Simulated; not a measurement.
Values are calculated unless marked as measured or tabulated.
Valence configurations of Md II (all share [Rn]). Level of theory: scalar-relativistic Kohn-Sham, PBE, spin-polarised, spherical densities, finite nucleus; open shells are filled with parallel spins first (spin-orbit coupling, left out, can overturn this in heavy ions); Fermi nuclear charge, rms radius 5.89 fm (estimated from 0.836 A^(1/3) + 0.57 fm) (a radial shooting solver on a logarithmic mesh with Libxc functionals). Energies are relative to 5f13 7s1; eigenvalues in eV for spin up.

valence	E (eV)	moment (Bohr magnetons)	e(5f)	e(6d)	e(7p)	e(7s)
5f13 7s1	0.000	2	-12.617	-	-	-10.006
5f12 7s1 7p1	9.420	4	-20.760	-	-7.213	-12.744
5f12 6d0.5 7s0.5 7p1	10.803	4	-20.095	-9.622	-7.022	-12.424
5f13 6d1	3.602	2	-11.793	-5.944	-	-
5f11 6d2 7s1	16.727	6	-22.760	-9.500	-	-12.031
5f14	-0.374	0	-6.978	-	-	-
5f12 6d1.5 7s0.5	8.546	4	-17.121	-7.705	-	-10.869
5f12 7s2	4.750	2	-19.044	-	-	-11.224
5f12 6d1 7s1	6.980	4	-17.709	-8.052	-	-11.162
5f12.5 7s1 7p0.5	3.999	3	-16.645	-	-6.347	-11.418

NIST lists [Rn] 5f13 7s1 as the ground configuration; this level of theory puts 5f14 lower, by 0.374 eV. The energies are those of spherical high-spin densities, not of single terms.

Timing: 10 timed runs behind this needed 0.38 to 0.41 s of wall time each (median 0.4 s), on one thread (processor not recorded).
